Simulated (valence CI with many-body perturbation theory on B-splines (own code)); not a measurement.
Ac XL: calculated level list

Computed by relativistic CI+MBPT: four valence electrons over a frozen Dirac-Fock core [Kr] 4d10, a basis of 7 s, 7 p, 7 d, 7 f, 4 g, 2 h functions for each j, with the one-electron correlation potential Σ1, the two-electron term Σ2, the three-electron term Σ3, Breit, model QED; selected CI, second order for the rest, scaled by the run's own slope (own B-spline code, finite nucleus).

The last digits are not significant, and no measured levels were compared; by estimate large intervals hold to a few tenths of a per cent, small ones and those within an open d or f shell to about a per cent. Excitations out of the core, of the other parity, are not computed and may begin above about 231 eV (a cautious bound); beyond it only levels of the ground parity were kept, without lifetimes.

Levels 46 to 90 of 122, with energies above the lowest level, (4f5/2^4) J=4. "Leading %" is the weight of the configuration and term that name the level; weights of strongly mixed levels are sums over their largest components and can fall short. In the jj column 3d3/2^4 stands for four electrons in 3d with j = 3/2.

| No. | Configuration | Term | J | E (eV) | Leading % | g | Second component | Leading jj |
| --- | --- | --- | --- | --- | --- | --- | --- | --- |
| 46 | 4f4 | 3H | 5 | 33.517 | 57 | 1.074 | 21 % 4f4 3G | 4f5/2^2 4f7/2^2 (87 %) |
| 47 | 4f4 | 3F | 3 | 33.774 | 39 | 1.005 | 35 % 4f4 3G | 4f5/2^2 4f7/2^2 (78 %) |
| 48 | 4f4 | 3G | 4 | 33.800 | 53 | 1.057 | 15 % 4f4 3H | 4f5/2^2 4f7/2^2 (73 %) |
| 49 | 4f4 | 3I | 5 | 33.856 | 44 | 1.014 | 20 % 4f4 1H | 4f5/2^2 4f7/2^2 (48 %) |
| 50 | 4f4 | 5I | 8 | 33.915 | 39 | 1.077 | 27 % 4f4 3M | 4f5/2 4f7/2^3 (76 %) |
| 51 | 4f4 | 3F | 2 | 34.982 | 41 | 1.017 | 24 % 4f4 5D | 4f5/2^2 4f7/2^2 (75 %) |
| 52 | 4f4 | 5D | 3 | 35.253 | 31 | 1.107 | 29 % 4f4 3G | 4f5/2^2 4f7/2^2 (68 %) |
| 53 | 4f4 | 5D | 0 | 36.070 | 51 |  | 27 % 4f4 3P | 4f5/2^2 4f7/2^2 (86 %) |
| 54 | 4f4 | 1L | 8 | 36.086 | 53 | 1.054 | 46 % 4f4 3K | 4f5/2^2 4f7/2^2 (95 %) |
| 55 | 4f4 | 3K | 7 | 36.810 | 64 | 1.053 | 34 % 4f4 3I | 4f5/2^2 4f7/2^2 (96 %) |
| 56 | 4f4 | 3F | 3 | 37.717 | 50 | 1.136 | 29 % 4f4 3D | 4f5/2 4f7/2^3 (61 %) |
| 57 | 4f4 | 3G | 4 | 37.803 | 52 | 1.026 | 17 % 4f4 3H | 4f5/2 4f7/2^3 (62 %) |
| 58 | 4f4 | 3D | 1 | 37.810 | 53 | 0.775 | 34 % 4f4 3P | 4f5/2 4f7/2^3 (94 %) |
| 59 | 4f4 | 3L | 9 | 37.901 | 70 | 1.076 | 30 % 4f4 3M | 4f5/2 4f7/2^3 (99 %) |
| 60 | 4f4 | 3H | 6 | 37.992 | 46 | 1.085 | 22 % 4f4 3I | 4f5/2 4f7/2^3 (52 %) |
| 61 | 4f4 | 3P | 2 | 38.019 | 38 | 1.226 | 32 % 4f4 3F | 4f5/2 4f7/2^3 (85 %) |
| 62 | 4f4 | 3H | 5 | 38.201 | 47 | 1.075 | 37 % 4f4 3G | 4f5/2^2 4f7/2^2 (60 %) |
| 63 | 4f4 | 1G | 4 | 38.857 | 26 | 1.043 | 24 % 4f4 3G | 4f5/2^2 4f7/2^2 (58 %) |
| 64 | 4f4 | 3I | 5 | 38.969 | 31 | 1.068 | 19 % 4f4 3G | 4f5/2 4f7/2^3 (77 %) |
| 65 | 4f4 | 3F | 3 | 39.479 | 45 | 1.139 | 30 % 4f4 3D | 4f5/2 4f7/2^3 (49 %) |
| 66 | 4f4 | 3H | 6 | 39.586 | 36 | 1.062 | 35 % 4f4 3I | 4f5/2^2 4f7/2^2 (50 %) |
| 67 | 4f4 | 3P | 2 | 40.405 | 29 | 1.103 | 25 % 4f4 3F | 4f5/2^2 4f7/2^2 (60 %) |
| 68 | 4f4 | 3P | 1 | 40.977 | 56 | 1.229 | 26 % 4f4 3D | 4f5/2^2 4f7/2^2 (76 %) |
| 69 | 4f4 | 1K | 7 | 41.133 | 46 | 1.054 | 45 % 4f4 3I | 4f5/2 4f7/2^3 (95 %) |
| 70 | 4f4 | 3F | 4 | 41.809 | 29 | 1.124 | 19 % 4f4 1G | 4f5/2 4f7/2^3 (59 %) |
| 71 | 4f4 | 1N | 10 | 42.131 | 60 | 1.035 | 40 % 4f4 3M | 4f5/2 4f7/2^3 (90 %) |
| 72 | 4f4 | 1G | 4 | 43.105 | 41 | 1.081 | 31 % 4f4 3F | 4f5/2 4f7/2^3 (69 %) |
| 73 | 4f4 | 3H | 6 | 43.275 | 40 | 1.112 | 23 % 4f4 5G | 4f5/2 4f7/2^3 (60 %) |
| 74 | 4f4 | 1D | 2 | 43.761 | 39 | 1.051 | 28 % 4f4 3D | 4f5/2 4f7/2^3 (60 %) |
| 75 | 4f4 | 3H | 4 | 44.209 | 28 | 1.072 | 21 % 4f4 3F | 4f5/2 4f7/2^3 (66 %) |
| 76 | 4f4 | 3H | 5 | 44.310 | 37 | 1.071 | 28 % 4f4 3G | 4f5/2 4f7/2^3 (73 %) |
| 77 | 4f4 | 1I | 6 | 44.312 | 39 | 1.041 | 29 % 4f4 3H | 4f5/2 4f7/2^3 (83 %) |
| 78 | 4f4 | 3G | 3 | 44.342 | 58 | 0.902 | 29 % 4f4 3F | 4f5/2 4f7/2^3 (80 %) |
| 79 | 4f4 | 3G | 5 | 45.110 | 52 | 1.102 | 32 % 4f4 3H | 4f5/2 4f7/2^3 (63 %) |
| 80 | 4f4 | 3K | 8 | 46.084 | 44 | 1.070 | 32 % 4f4 1L | 4f7/2^4 (73 %) |
| 81 | 4f4 | 1D | 2 | 46.106 | 37 | 1.017 | 32 % 4f4 3F | 4f5/2^2 4f7/2^2 (54 %) |
| 82 | 4f4 | 3G | 3 | 46.491 | 35 | 1.061 | 28 % 4f4 3F | 4f5/2 4f7/2^3 (78 %) |
| 83 | 4f4 | 3K | 8 | 47.143 | 50 | 1.064 | 39 % 4f4 1L | 4f5/2 4f7/2^3 (78 %) |
| 84 | 4f4 | 3I | 7 | 48.338 | 65 | 1.092 | 26 % 4f4 3K | 4f5/2 4f7/2^3 (95 %) |
| 85 | 4f4 | 3F | 4 | 48.559 | 44 | 1.081 | 33 % 4f4 1G | 4f5/2^2 4f7/2^2 (51 %) |
| 86 | 4f4 | 3H | 6 | 48.788 | 49 | 1.073 | 38 % 4f4 1I | 4f5/2^2 4f7/2^2 (76 %) |
| 87 | 4f4 | 3G | 5 | 50.423 | 46 | 1.101 | 22 % 4f4 1H | 4f7/2^4 (54 %) |
| 88 | 4f4 | 1D | 2 | 50.854 | 27 | 1.110 | 27 % 4f4 3P | 4f7/2^4 (80 %) |
| 89 | 4f4 | 3H | 4 | 51.361 | 49 | 0.993 | 31 % 4f4 3F | 4f5/2^2 4f7/2^2 (38 %) |
| 90 | 4f4 | 3D | 1 | 51.884 | 67 | 0.819 | 23 % 4f4 3P | 4f5/2 4f7/2^3 (83 %) |

Where two levels of one J and parity lie close, their mixing, g and order are uncertain.

The run behind this took 2.8 min of wall time on one thread of Intel Xeon at 2.3 GHz. The host was shared, so the time is rough.
